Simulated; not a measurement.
The gradient vanishes at this geometry of [H7OSi2]+.

```xyz
10

Si     1.0524    -0.1703     1.2632
O     -0.3967     0.3314     0.2961
Si    -0.8194     0.0009    -1.4355
H      2.1051    -0.1532     0.2226
H      1.1210     0.9036     2.2812
H      0.7100    -1.5137     1.7858
H     -1.1064     0.7605     0.8156
H      0.5233     0.0009    -2.0588
H     -1.6904     1.1550    -1.7573
H     -1.4993    -1.3153    -1.4127
```
Charge +1, spin multiplicity 1.

Problem. Minimum or saddle, according to PBE/def2-TZVP, restricted?

Solution. First-order saddle, 56i cm⁻¹. Modes (cm⁻¹): 56i, 51, 173, 293, 481, 588, 636, 663, 664, 740, 886, 898 (the lowest ones). The lowest imaginary mode moves mainly H4, H8, H6, H10, H5. Stepping along it and relaxing lowers the energy by 0.87 kJ/mol: the bonds are kept (that point against this one: another conformation, H–Si–O–Si torsions 1/59/61/118/120/179° against 33/34/86/153/154°), and the point group is then Cs (minimum).
